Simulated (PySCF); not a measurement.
PySCF input:

```python
from pyscf import gto, scf, dft

mol = gto.M(
    atom='''
    C     1.96912325   -0.03377675   -0.12648979
    C     0.81105554   -0.26550758    0.08309716
    C    -0.55304095   -0.56051566    0.35014958
    O    -1.41501233    0.60208093   -0.31443698
    H     3.00127502    0.16506653   -0.31263349
    H    -0.82389562   -0.53569568    1.40381369
    H    -0.94333264   -1.43526246   -0.16407876
    H    -0.95157021    1.46230547   -0.28268748
    H    -2.32520489    0.68573853    0.03054012
    ''',
    basis='def2-tzvpd',
    charge=1,
    spin=0,
    verbose=4,
)

mf = scf.RHF(mol).density_fit(auxbasis='def2-universal-jkfit')
mf.conv_tol = 1e-9
mf.max_cycle = 100
mf.max_memory = 1500
mf.kernel()
if not mf.converged:
    mf = mf.newton()
    mf.kernel(mf.make_rdm1())
mf.analyze()
```

What final total energy does it print?

-191.09236 Eh (HF/def2-TZVPD).

It need not be the lowest isomer of its formula.
